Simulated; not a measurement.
A set of 12 reactions (group exchange), with CCSD(T)/CBS values in kJ/mol:

| reaction | ΔE |
| --- | --- |
| `CC[Si](N)(N)F` + `C#COC=C` → `C=C[Si](N)(N)F` + `C#COCC` | -2.7 |
| `BN[SiH2][SiH3]` + `[NH2][GaH2]` → `[NH2][GaH][SiH2][SiH3]` + `BN` | 2.1 |
| `B[Se][SiH2]Cl` + `[SiH3][SiH3]` → `B[Se][SiH2][SiH3]` + `[SiH3]Cl` | -0.2 |
| `C[Si](C)(N)F` + BH₃ → `B[Si](C)(N)F` + CH₄ | 26.3 |
| `N#[C][GeH2][SH]` + `C#N` → `N#[C][GeH2][C]#N` + H₂S | 33.7 |
| `CNC[AsH2]` + `C[SiH2]C` → `C[SiH2]C[AsH2]` + `CNC` | -0.5 |
| `COB(C)[SeH]` + GeH₄ → `C[B]([GeH3])[SeH]` + CH₃OH | 129.2 |
| `F[SiH](F)[NH][GeH3]` + `C=C[SiH3]` → `F[SiH](F)/C=C\[SiH3]` + `[NH2][GeH3]` | 91.4 |
| `[NH]=[W](=[NH])([OH])[OH]` + CH₄ → `[CH3][W](=[NH])(=[NH])[OH]` + H₂O | 97.6 |
| `C#CC[SiH2]F` + `C1CO1` → `F[SiH2]C1CO1` + `C#CC` | 7.1 |
| `C[SiH2][Se]C` + `CN(C)CO` → `C[Se][SiH2]O` + `CCN(C)C` | -113.6 |
| `C=N[SiH2]NC` + `[SbH3]` → `C=N[SiH2][SbH2]` + CH₃NH₂ | 19.8 |

Calculated with an electronic-structure code (gas phase, PBE0-D4/def2-TZVP geometries, no zero-point term in ΔE). CCSD(T)/CBS adds triple-zeta CCSD(T) − MP2 to the extrapolated MP2 energy (def2 sets, frozen cores). This one scheme is used for every species. DFT in def2-TZVPP. B3LYP here is the variant with VWN-RPA as its local correlation; programs differ in this. def2 core potentials past Kr. For As, Ga, Ge, Sb, Se, W outer-core shells are correlated without core-valence functions, which leaves a few kJ/mol of doubt a bond. Scalar relativity is left out up to krypton. One conformer a species, not always the lowest.

Question: Give the mean, mean absolute and largest difference (level minus CCSD(T)/CBS, kJ/mol) for: PBE-D4, PBE0-D4, B3LYP-D4, ωB97M-V, B2PLYP, PBE, r2SCAN, PBE0, B3LYP, CCSD(T)/def2-TZVPP, HF/def2-QZVPP, MP2/def2-QZVPP, SCS-MP2/def2-QZVPP, MP2/CBS(def2). (Best estimate.)

Answer: The calculation gave: 
```
             level  mean  mean absolute  largest
            PBE-D4  -1.5            8.3    -16.0
           PBE0-D4  -0.1            5.3     11.2
          B3LYP-D4   2.3            3.6     13.9
           ωB97M-V   3.7            4.0      9.8
            B2PLYP   2.9            3.4     13.8
               PBE  -1.1            8.6    -15.9
            r2SCAN   2.7            4.8     18.0
              PBE0   0.3            5.4     11.5
             B3LYP   2.9            4.3     17.8
CCSD(T)/def2-TZVPP   1.1            2.0      7.1
     HF/def2-QZVPP   7.3           10.2     22.1
    MP2/def2-QZVPP   1.2            2.4      6.1
SCS-MP2/def2-QZVPP   2.0            3.6      9.9
     MP2/CBS(def2)   0.7            2.5     -6.3
```

The largest T1 diagnostic in the set is 0.020, for `[NH]=[W](=[NH])([OH])[OH]` (customary mark 0.02).

CCSD(T)/CBS is a level of theory with its own doubt, and the functionals carry their triple-zeta basis error, so these figures describe this set and don't rank the functionals.

Wall times of runs on species here (3 to 16 atoms): PBE-D4/def2-TZVPP single point (47 runs), 0.2 to 9.5 s each on 2 to 4 threads, plus one NVIDIA H100 GPU for 3 of the runs; B3LYP-D4/def2-TZVPP single point (47 runs), 0.25 to 15 s each on 2 to 4 threads, plus one NVIDIA H100 GPU for 3 of the runs; wB97M-V/def2-TZVPP single point (47 runs), 0.55 to 28 s each on 2 to 4 threads, plus one NVIDIA H100 GPU for 3 of the runs; CCSD(T)/def2-QZVPP single point (11 runs), 1.4 to 87 s each on 2 to 4 threads; MP2/def2-QZVPP single point (35 runs), 3.5 to 36 s each on 2 to 4 threads, plus one NVIDIA H100 GPU for 4 of the runs; PBE0-D4/def2-TZVP vibrational analysis (30 runs), 0.8 s to 3.4 min each on 2 to 4 threads, plus one NVIDIA H100 GPU for one of the runs. They ran on various AMD EPYC, Arm Neoverse and Intel Xeon processors (where recorded). Some hosts and some GPUs were shared with other jobs. The program was a development build.
